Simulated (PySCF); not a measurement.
Species: Au(SPMe3)Me, C₄H₁₂AuPS (singlet state).
Geometry (PBE0-D3(BJ)/def2-SVP, Å), atoms numbered from 1 in this order:
```xyz
19
C4H12AuPS angstrom
Au     0.841    1.406   -1.698
S      1.036    1.657    0.730
P      0.010   -0.008    1.135
C      0.772   -1.513    0.474
C     -0.102   -0.243    2.929
C     -1.695    0.013    0.522
H      0.203   -2.406    0.772
H      1.802   -1.576    0.852
H      0.808   -1.424   -0.622
H     -0.660   -1.159    3.172
H      0.915   -0.306    3.343
H     -0.606    0.628    3.370
H     -1.662    0.105   -0.574
H     -2.205    0.896    0.932
H     -2.227   -0.904    0.815
C      0.694    1.227   -3.725
H     -0.357    1.143   -4.046
H      1.240    0.341   -4.089
H      1.129    2.118   -4.207
```

Computed with TDDFT wB97X-D/def2-SVPD, vertical, gas phase, core orbitals frozen in the response, def2 core potentials past Kr (PySCF 2.14.0, density-fitted response routines). Spin–orbit coupling is left out.

Transition dipole moments from the ground state, in atomic units and in the frame of the coordinates above (overall signs are arbitrary), for the states with f of 0.002 or more among the lowest 10:

```
state  E (eV)     μx      μy      μz
   S1   5.628  0.196   0.214  -0.134
   S2   5.634  0.308   0.549  -0.291
   S3   6.070  0.150   0.176   0.673
   S5   6.151  0.726  -0.457  -0.035
   S7   6.308  0.105   0.156  -0.040
   S9   6.568  0.127   0.199  -0.328
  S10   6.667  0.320  -0.192   0.034
```

Task: Work out the oscillator strengths.

Result: f = (2/3) ΔE |μ|² with ΔE in hartree (27.2114 eV).

```
state  |μ|² (au)  |μ| (D)      f
   S1      0.102     0.81  0.014
   S2      0.481     1.76  0.066
   S3      0.507     1.81  0.075
   S5      0.737     2.18  0.111
   S7      0.037     0.49  0.006
   S9      0.163     1.03  0.026
  S10      0.141     0.95  0.023
```

Task: What angle do the transition dipoles of S2 and S9 make?

Result: |cos θ| = |μa·μb| / (|μa| |μb|) = 0.87, so θ ≈ 30° (taken between 0 and 90°, since the signs are arbitrary).

Task: What peak molar absorption coefficient would the strongest computed level give as a lone Gaussian band 0.3 eV wide at half height?

Result: ε(max) = 2.175×10⁸ f / FWHM, with the width in cm⁻¹. S5: 2.175×10⁸ × 0.1111 / 2420 ≈ 10000 L mol⁻¹ cm⁻¹.

On Intel Xeon at 2.50 GHz, one thread, on a shared host, this took 4.5 min wall (with the writing of density and orbital grids) and 1.5 GiB of memory at its peak.
